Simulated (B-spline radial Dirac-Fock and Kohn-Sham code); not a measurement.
Method: independent-particle rates on relativistic LDA orbitals of the hole state (multipoles up to L = 3, Coulomb Auger matrix elements, transition energies from Dirac-Fock). Computed with an atomic code on a B-spline grid. Free neutral atoms.

Question: Order these holes by fluorescence yield, smallest first.
A. Cl K (1s)
B. Sc K (1s)
C. Th M5 (3d5/2)
D. Pm M4 (3d3/2)
E. Po L2 (2p1/2)

Answer: D (0.00362), C (0.0410), A (0.0978), B (0.192), E (0.413).
